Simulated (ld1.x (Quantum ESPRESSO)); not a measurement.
**Pseudopotential generation for palladium: ultrasoft, PW91, non-relativistic.**

ld1.x (Quantum ESPRESSO) 7.5 was run on this input:

```
&input
   title='Pd', zed=46., rel=0, dft='PW91', iswitch=3,
   config='[Kr] 4d10 5s0 5p0',
   nld=3, rlderiv=2.50, eminld=-8.0, emaxld=5.0, deld=0.04
 /
 &inputp
   pseudotype=3, tm=.true., lloc=-2, rcloc=1.95,
   nlcc=.false.,
   which_augfun='PSQ', rmatch_augfun_nc=.true.,
   file_pseudopw='Pd.UPF', file_wfcaegen='ae.wfc', file_wfcncgen='nc.wfc', file_beta='beta', file_chi='chi', file_wfcusgen='us.wfc'
 /
6
4S  1  0   2.00   0.00  1.30  1.35  0.0
5S  2  0   0.00   0.00  1.30  1.35  0.0
4P  2  1   6.00   0.00  1.70  2.30  0.0
5P  3  1   0.00   0.00  1.70  2.30  0.0
4D  3  2  10.00   0.00  1.85  2.00  0.0
4D  3  2   0.00   4.75  1.85  2.00  0.0
 &test
   configts(1)='4s2 4p6 4d10 5s0 5p0'
 /
```

Command:

```bash
ld1.x < Pd.in > Pd.out
```

The program printed (shortened: banner, matrices, multipoles, cross overlaps and the repeated all-electron block are left out):

```
Program LD1 v.7.5
     --------------------------- All-electron run ----------------------------

     Pd

     atomic number is 46.00
     dft =PW91   lsd =0 sic =0 latt =0  beta=0.20 tr2=1.0E-14
     Exchange-correlation= PW91
                           (   1   4   2   2   0   0   0)
     mesh =1235 r(mesh) =  99.12271 a.u. xmin = -7.00 dx = 0.01250
     1 Ry =  13.60569312 eV

     n l     nl                  e(Ry)          e(Ha)          e(eV)
     1 0     1S 1( 2.00)     -1722.5968      -861.2984    -23437.1239
     2 0     2S 1( 2.00)      -246.4775      -123.2387     -3353.4967
     2 1     2P 1( 6.00)      -228.9475      -114.4738     -3114.9896
     3 0     3S 1( 2.00)       -44.1966       -22.0983      -601.3259
     3 1     3P 1( 6.00)       -37.1894       -18.5947      -505.9876
     4 0     4S 1( 2.00)        -5.7792        -2.8896       -78.6295
     4 1     4P 1( 6.00)        -3.6239        -1.8119       -49.3051
     3 2     3D 1(10.00)       -24.2472       -12.1236      -329.8997
     4 2     4D 1(10.00)        -0.3068        -0.1534        -4.1743
     5 0     5S 1( 0.00)        -0.2132        -0.1066        -2.9010
     5 1     5P 1( 0.00)        -0.0227        -0.0113        -0.3086

     final scf error:  9.9E-15 reached in  26 iterations

     Etot =   -9881.159285 Ry,   -4940.579643 Ha, -134440.020934 eV

     Ekin =    9876.740512 Ry,    4938.370256 Ha,  134379.900463 eV
     Encl =  -23539.594401 Ry,  -11769.797200 Ha, -320272.497659 eV
     Eh   =    4065.021747 Ry,    2032.510874 Ha,   55307.438432 eV
     Exc  =    -283.327144 Ry,    -141.663572 Ha,   -3854.862170 eV

     normalization and overlap integrals

     s(1S/1S) =  1.000000  <r> =   0.0331  <r2> =    0.0015  r(max) =   0.0220
     s(2S/2S) =  1.000000  <r> =   0.1438  <r2> =    0.0243  r(max) =   0.1220
     s(2P/2P) =  1.000000  <r> =   0.1229  <r2> =    0.0184  r(max) =   0.0950
     s(3S/3S) =  1.000000  <r> =   0.3919  <r2> =    0.1755  r(max) =   0.3531
     s(3P/3P) =  1.000000  <r> =   0.3842  <r2> =    0.1713  r(max) =   0.3401
     s(4S/4S) =  1.000000  <r> =   0.9773  <r2> =    1.0838  r(max) =   0.8793
     s(4P/4P) =  1.000000  <r> =   1.0579  <r2> =    1.2863  r(max) =   0.9244
     s(3D/3D) =  1.000000  <r> =   0.3573  <r2> =    0.1522  r(max) =   0.2819
     s(4D/4D) =  1.000000  <r> =   1.5730  <r2> =    3.1832  r(max) =   1.0875
     s(5S/5S) =  1.000000  <r> =   3.6999  <r2> =   16.1299  r(max) =   2.8119
     s(5P/5P) =  1.000000  <r> =   6.2986  <r2> =   49.3477  r(max) =   4.9971

     ------------------------ End of All-electron run ------------------------

     --------------------- Generating US pseudopotential ---------------------

      Generating local potential from pseudized AE potential:
      Matching radius rcloc =   1.9500
      Enforcing V''(0)=0 (lloc=-2)

      Local pseudo, rcloc= 1.957 Estimated cut-off energy=     8.62 Ry
      Wfc-us  4S rcutus= 1.345  Estimated cut-off energy=    29.07 Ry
      Wfc-us  5S rcutus= 1.345  Estimated cut-off energy=    53.58 Ry
      Wfc-us  4P rcutus= 2.274  Estimated cut-off energy=    17.29 Ry
      Wfc-us  5P rcutus= 2.274  Estimated cut-off energy=    13.09 Ry
      Wfc-us  4D rcutus= 2.006  Estimated cut-off energy=    28.95 Ry
      Wfc-us  4D rcutus= 2.006  Estimated cut-off energy=    27.01 Ry

     Q pseudized with Bessel functions
     Expected ecutrho=     217.3613 due to l1=  0   l2=  2

     ------------------- End of pseudopotential generation -------------------

     Computing logarithmic derivative in   2.49710
     Message from routine run_pseudo:
     Warning: convergence not achieved
     Computing logarithmic derivative in   2.49710
     Computing the partial wave expansion
     R is outside the sphere for l=    0 j= 0.00
     R is outside the sphere for l=    0 j= 0.00
     R is outside the sphere for l=    1 j= 0.00
     R is outside the sphere for l=    1 j= 0.00
     R is outside the sphere for l=    2 j= 0.00
     R is outside the sphere for l=    2 j= 0.00

     ---------------------- Testing the pseudopotential ----------------------

     Pd

     atomic number is 46.00   valence charge is 18.00
     dft =PW91   lsd =0 sic =0 latt =0  beta=0.20 tr2=1.0E-14
     mesh =1235 r(mesh) =  99.12271 xmin = -7.00 dx = 0.01250

     n l     nl             e AE (Ry)        e PS (Ry)    De AE-PS (Ry)
     1 0     4S   1( 2.00)       -5.77916       -5.77916       -0.00000
     2 1     4P   1( 6.00)       -3.62386       -3.62386       -0.00000
     3 2     4D   1(10.00)       -0.30680       -0.30680       -0.00000
     2 0     5S   1( 0.00)       -0.21322       -0.21322        0.00000
     3 1     5P   1( 0.00)       -0.02268       -0.02268        0.00000

     eps = 7.3E-13  iter =201

     Etot =   -9881.159285 Ry,   -4940.579643 Ha, -134440.020934 eV
     Etotps =  -260.367288 Ry,    -130.183644 Ha,   -3542.477417 eV

     Ekin =      44.679451 Ry,      22.339726 Ha,     607.894906 eV
     Encl =    -490.038841 Ry,    -245.019421 Ha,   -6667.318092 eV
     Ehrt =     231.816828 Ry,     115.908414 Ha,    3154.028622 eV
     Ecxc =     -25.730449 Ry,     -12.865224 Ha,    -350.080588 eV
     Epseu=     -21.094277 Ry,     -10.547139 Ha,    -287.002265 eV

     ---------------------- End of pseudopotential test ----------------------
```

Generation and configuration tests took about 7.8 s on one core of a shared server CPU.

Transferability test of the new file with ld1.x, input:

```
&input
   title='Pd', zed=46., rel=0, dft='PW91', iswitch=2,
   config='[Kr] 4d10 5s0 5p0'
 /
 &test
   file_pseudo='Pd.UPF', nconf=8,
   configts(1)='4s2 4p6 4d10 5s0 5p0',
   configts(2)='4s2 4p6 4d9 5s0 5p0',
   configts(3)='4s2 4p6 4d8 5s0 5p0',
   configts(4)='4s2 4p6 4d7 5s0 5p0',
   configts(5)='4s1 4p6 4d10 5s0 5p0',
   configts(6)='4s2 4p6 4d9 5s0 5p1',
   configts(7)='4s2 4p6 4d9.5 5s0 5p0',
   configts(8)='4s2 4p6 4d6 5s0 5p0'
 /
```

```bash
ld1.x < Pd.test.in > Pd.test.out
```

Pseudopotential blocks of its output, shortened (energy terms left out; the distinct warnings before each block abridged to one line each):

```
     Warning: convergence not achieved
     ---------------------- Testing the pseudopotential ----------------------

     n l     nl             e AE (Ry)        e PS (Ry)    De AE-PS (Ry)
     1 0     4S   1( 2.00)       -5.77916       -5.77916        0.00000
     2 1     4P   1( 6.00)       -3.62386       -3.62386        0.00000
     3 2     4D   1(10.00)       -0.30680       -0.30680        0.00000
     2 0     5S   1( 0.00)       -0.21322       -0.21322        0.00000
     3 1     5P   1( 0.00)       -0.02268       -0.02268        0.00000

     eps = 3.9E-13  iter =201

     Etot =   -9881.159284 Ry,   -4940.579642 Ha, -134440.020919 eV
     Etotps =  -260.367288 Ry,    -130.183644 Ha,   -3542.477417 eV

     ---------------------- End of pseudopotential test ----------------------

          Warning: convergence not achieved
     Warning: n=2, l=1 expected 0 nodes, found 1
     ---------------------- Testing the pseudopotential ----------------------

     n l     nl             e AE (Ry)        e PS (Ry)    De AE-PS (Ry)
     1 0     4S   1( 2.00)       -6.62434       -6.62585        0.00151
     2 1     4P   1( 6.00)       -4.46318       -4.46439        0.00121
     3 2     4D   1( 9.00)       -1.09534       -1.09652        0.00118
     2 0     5S   1( 0.00)       -0.76846       -0.76847        0.00001
     3 1     5P   1( 0.00)       -0.45604       -0.45587       -0.00018

     eps = 3.0E-11  iter =201

     Etot =   -9880.474050 Ry,   -4940.237025 Ha, -134430.697830 eV
     Etotps =  -259.681558 Ry,    -129.840779 Ha,   -3533.147593 eV
     dEtot_ae =       0.685234 Ry
     dEtot_ps =       0.685729 Ry,   Delta E=      -0.000495 Ry

     ---------------------- End of pseudopotential test ----------------------

          Warning: convergence not achieved
     ---------------------- Testing the pseudopotential ----------------------

     n l     nl             e AE (Ry)        e PS (Ry)    De AE-PS (Ry)
     1 0     4S   1( 2.00)       -7.64619       -7.64976        0.00357
     2 1     4P   1( 6.00)       -5.47376       -5.47795        0.00419
     3 2     4D   1( 8.00)       -2.04092       -2.04496        0.00404
     2 0     5S   1( 0.00)       -1.43384       -1.43372       -0.00013
     3 1     5P   1( 0.00)       -1.02934       -1.02824       -0.00110

     eps = 1.3E-12  iter =201

     Etot =   -9878.916873 Ry,   -4939.458437 Ha, -134409.511363 eV
     Etotps =  -258.121956 Ry,    -129.060978 Ha,   -3511.928126 eV
     dEtot_ae =       2.242411 Ry
     dEtot_ps =       2.245331 Ry,   Delta E=      -0.002920 Ry

     ---------------------- End of pseudopotential test ----------------------

          Warning: convergence not achieved
     Warning: n=1, l=0 expected 0 nodes, found 1
     ---------------------- Testing the pseudopotential ----------------------

     n l     nl             e AE (Ry)        e PS (Ry)    De AE-PS (Ry)
     1 0     4S   1( 2.00)       -8.79623       -8.80348        0.00725  !
     2 1     4P   1( 6.00)       -6.60795       -6.61851        0.01056  !
     3 2     4D   1( 7.00)       -3.10317       -3.11359        0.01042  !
     2 0     5S   1( 0.00)       -2.18222       -2.18204       -0.00017
     3 1     5P   1( 0.00)       -1.69784       -1.69414       -0.00370

     eps = 4.1E-12  iter =201

     Etot =   -9876.353496 Ry,   -4938.176748 Ha, -134374.634844 eV
     Etotps =  -255.551746 Ry,    -127.775873 Ha,   -3476.958632 eV
     dEtot_ae =       4.805788 Ry
     dEtot_ps =       4.815542 Ry,   Delta E=      -0.009754 Ry

     ---------------------- End of pseudopotential test ----------------------

          ---------------------- Testing the pseudopotential ----------------------

     n l     nl             e AE (Ry)        e PS (Ry)    De AE-PS (Ry)
     1 0     4S   1( 1.00)       -6.73926       -6.72809       -0.01117  !
     2 1     4P   1( 6.00)       -4.56712       -4.55977       -0.00735  !
     3 2     4D   1(10.00)       -1.16221       -1.16315        0.00094
     2 0     5S   1( 0.00)       -0.77498       -0.77528        0.00029
     3 1     5P   1( 0.00)       -0.45788       -0.45800        0.00011

     eps = 9.5E-15  iter = 17

     Etot =   -9874.920680 Ry,   -4937.460340 Ha, -134355.140388 eV
     Etotps =  -254.134100 Ry,    -127.067050 Ha,   -3457.670572 eV
     dEtot_ae =       6.238604 Ry
     dEtot_ps =       6.233188 Ry,   Delta E=       0.005416 Ry

     ---------------------- End of pseudopotential test ----------------------

          Warning: convergence not achieved
     ---------------------- Testing the pseudopotential ----------------------

     n l     nl             e AE (Ry)        e PS (Ry)    De AE-PS (Ry)
     1 0     4S   1( 2.00)       -6.18214       -6.18364        0.00150
     2 1     4P   1( 6.00)       -4.02010       -4.02133        0.00123
     3 2     4D   1( 9.00)       -0.65375       -0.65511        0.00136
     2 0     5S   1( 0.00)       -0.37888       -0.37888        0.00000
     3 1     5P   1( 1.00)       -0.12285       -0.12284       -0.00001

     eps = 5.0E-12  iter =201

     Etot =   -9880.753828 Ry,   -4940.376914 Ha, -134434.504409 eV
     Etotps =  -259.961264 Ry,    -129.980632 Ha,   -3536.953176 eV
     dEtot_ae =       0.405456 Ry
     dEtot_ps =       0.406024 Ry,   Delta E=      -0.000568 Ry

     ---------------------- End of pseudopotential test ----------------------

          Warning: convergence not achieved
     ---------------------- Testing the pseudopotential ----------------------

     n l     nl             e AE (Ry)        e PS (Ry)    De AE-PS (Ry)
     1 0     4S   1( 2.00)       -6.17489       -6.17560        0.00070
     2 1     4P   1( 6.00)       -4.01737       -4.01781        0.00044
     3 2     4D   1( 9.50)       -0.67738       -0.67782        0.00044
     2 0     5S   1( 0.00)       -0.47425       -0.47426        0.00001
     3 1     5P   1( 0.00)       -0.21616       -0.21612       -0.00005

     eps = 2.0E-11  iter =201

     Etot =   -9880.915480 Ry,   -4940.457740 Ha, -134436.703801 eV
     Etotps =  -260.123382 Ry,    -130.061691 Ha,   -3539.158914 eV
     dEtot_ae =       0.243804 Ry
     dEtot_ps =       0.243905 Ry,   Delta E=      -0.000102 Ry

     ---------------------- End of pseudopotential test ----------------------

          Warning: convergence not achieved
     ---------------------- Testing the pseudopotential ----------------------

     n l     nl             e AE (Ry)        e PS (Ry)    De AE-PS (Ry)
     1 0     4S   1( 2.00)      -10.04837      -10.06319        0.01482  !
     2 1     4P   1( 6.00)       -7.84060       -7.86358        0.02298  !
     3 2     4D   1( 6.00)       -4.26089       -4.28426        0.02338  !
     2 0     5S   1( 0.00)       -2.99979       -3.00060        0.00081
     3 1     5P   1( 0.00)       -2.44346       -2.43447       -0.00899  !

     eps = 8.9E-12  iter =201

     Etot =   -9872.678785 Ry,   -4936.339393 Ha, -134324.637851 eV
     Etotps =  -251.860846 Ry,    -125.930423 Ha,   -3426.741383 eV
     dEtot_ae =       8.480499 Ry
     dEtot_ps =       8.506442 Ry,   Delta E=      -0.025943 Ry

     ---------------------- End of pseudopotential test ----------------------
```
